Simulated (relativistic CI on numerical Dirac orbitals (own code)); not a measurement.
## Magnetism of Cm²⁺, 5f8, in a crystal field

Calculated by Dirac-Coulomb-Breit CI, separate exchange-only KLI orbitals for each configuration, model QED (radiative potential, 1s self-energy scaled to tabulated hydrogen-like ionisation energies), valence Slater integrals scaled by 0.7, one configuration in a parametric crystal field (own radial code).

Field parameters in Wybourne normalisation; cubic f-shell fields have B⁴₄ = √(5/14) B⁴₀ and B⁶₄ = −√(7/2) B⁶₀. The field is a parameter set, without covalency.

S is read from ⟨S²⟩ = S(S + 1).

Powder χT (cm³ K mol⁻¹) by Van Vleck's formula, with temperature-independent terms:

| Field | 2 K | 5 K | 10 K | 20 K | 50 K | 100 K | 200 K | 300 K |
| --- | --- | --- | --- | --- | --- | --- | --- | --- |
| D4h, B20 = -140, B40 = 2320, B44 = -1660, B60 = -320, B64 = 50 cm⁻¹ | 0.52 | 1.3 | 2.6 | 5.01 | 8.57 | 9.83 | 10.4 | 10.6 |
| Oh, B40 = 1910, B60 = 740 cm⁻¹ | 0.803 | 2.01 | 3.97 | 6.9 | 9.49 | 10.2 | 10.6 | 10.7 |

(1) For D4h, B20 = -140, B40 = 2320, B44 = -1660, B60 = -320, B64 = 50 cm⁻¹: what effective moment follows at 300 K?

Results:

(1) μ_eff = √(8χT) = 9.21 μB. The LS value g√(J(J + 1)) of the free ion's 7F_6 level is 9.72 μB. The level holds only 70 % of that term, so intermediate coupling accounts for much of any difference.
